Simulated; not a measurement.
`CB[SiH2]Cl` + `C[O][ZnH]` → `CBOC` + `Cl[SiH2][ZnH]` at 400 K and 1 bar (redistribution).

Calculated with an electronic-structure code (gas phase, PBE0-D4/def2-TZVP geometries, no zero-point term in ΔE). CBS: MP2 limit from def2 TZ/QZ plus the TZ coupled-cluster correction, frozen cores. Scalar relativity is left out up to krypton. One conformer a species, not always the lowest.

| species | CCSD(T)/CBS energy (Eh) | H − E (kJ/mol) | S (J/(mol·K)) |
| --- | --- | --- | --- |
| `CB[SiH2]Cl` | -815.34006 | 207.2 | 381.5 |
| `C[O][ZnH]` | -1893.99751 | 147.6 | 321.6 |
| `CBOC` | -180.32625 | 269.6 | 337.7 |
| `Cl[SiH2][ZnH]` | -2529.06736 | 90.2 | 345.4 |

H − E and S are ideal-gas, rigid-rotor, harmonic terms from PBE0-D4/def2-TZVP, for one conformer and one mirror image of each species. 1 Eh = 2625.50 kJ/mol, R = 8.31446 J/(mol·K).

Task: By hand: ΔE, ΔH, ΔS and ΔG.

Result: ΔE = (-180.32625) + (-2529.06736) − (-815.34006) − (-1893.99751) = -0.05604 Eh = -147.1 kJ/mol. Δ(H − E) = 269.6 + 90.2 − 207.2 − 147.6 = 5.0, so ΔH = -142.1 kJ/mol. ΔS = 337.7 + 345.4 − 381.5 − 321.6 = -20.0 J/(mol·K). ΔG = -142.1 − 400 × (-20.0)/1000 = -134.1 kJ/mol.

Task: By hand: the equilibrium constant, and the temperature at which ΔG would vanish if ΔH and ΔS stayed fixed.

Result: log₁₀ K = −ΔG/(RT ln 10) = 17.5. ΔG = 0 at ΔH/ΔS = 7105 K, far beyond where these terms or the molecules hold.

ΔH outweighs TΔS. A doubt of 5 kJ/mol in ΔE shifts log₁₀ K by 0.7 here. Other conformers and mirror images would add mixing entropy, several J/(mol·K) or more a flexible species. Modes under 60 cm⁻¹, often nearly free rotors, make the harmonic entropy too high. These are equilibria of isolated gas molecules and say nothing of rates. Largest T1 diagnostic: 0.017 (customary marks: 0.02 for closed shells, 0.045 for open ones).

Wall times of runs on species here (6 to 11 atoms): PBE0-D4/def2-TZVP relaxation (4 runs), 12 s to 1.9 min each; PBE0-D4/def2-TZVP vibrational analysis (4 runs), 59 s to 3 min each. They ran on 2 threads of various AMD EPYC and Arm Neoverse processors (where recorded). Some hosts were shared, so the times are rough. The program was a development build.
